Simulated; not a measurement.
Consider the ligand exchange at a Ge–C bond: `C#[C][GeH2][SiH3]` + HCl → `[SiH3][GeH2][Cl]` + acetylene.

Isolated molecules relaxed with PBE0-D4/def2-TZVP; ΔE leaves out vibrations. CCSD(T)/CBS is the MP2 limit (def2-TZVPP, def2-QZVPP) plus CCSD(T) − MP2 in def2-TZVPP, frozen cores. This one scheme is used for every species. Functionals use def2-TZVPP. B3LYP here is the variant with VWN-RPA as its local correlation; programs differ in this. For Ge outer-core shells are correlated without core-valence functions, which leaves a few kJ/mol of doubt a bond. Scalar relativity is left out up to krypton.

**Question.** Is it downhill or uphill in electronic energy at CCSD(T)/CBS, and by how much? (Best estimate.)

**Answer.** The calculation gave: Downhill: ΔE = -0.53 eV.

**Question.** What do these levels give: B3LYP-D4, ωB97X-V, ωB97M-V, B2PLYP, PBE0, B3LYP, HF/def2-TZVPP, CCSD/def2-TZVPP, CCSD(T)/def2-TZVPP, MP2/def2-QZVPP, HF/CBS(def2), MP2/CBS(def2)? (Best estimate.)

**Answer.** The program gave: B3LYP-D4 -0.60, ωB97X-V -0.58, ωB97M-V -0.59, B2PLYP -0.57, PBE0 -0.58, B3LYP -0.61, HF/def2-TZVPP -0.68, CCSD/def2-TZVPP -0.50, CCSD(T)/def2-TZVPP -0.48, MP2/def2-QZVPP -0.51, HF/CBS(def2) -0.69, MP2/CBS(def2) -0.52 eV.

Largest T1 diagnostic among the species: 0.013.

In def2-TZVPP, CCSD(T) changes the Hartree–Fock value by +0.20 eV (the triples alone add +0.02 eV) and MP2 changes it by +0.21 eV.

Wall times of runs on species here (2 to 10 atoms): B97M-V/def2-TZVPP single point (3 runs), 0.7 to 20 s each on 2 threads; CCSD(T)/def2-TZVPP single point (4 runs), 0.25 s to 2.5 min each on 2 to 4 threads. The processor was Arm Neoverse V1 (where recorded). Some hosts were shared, and the program was a development build.
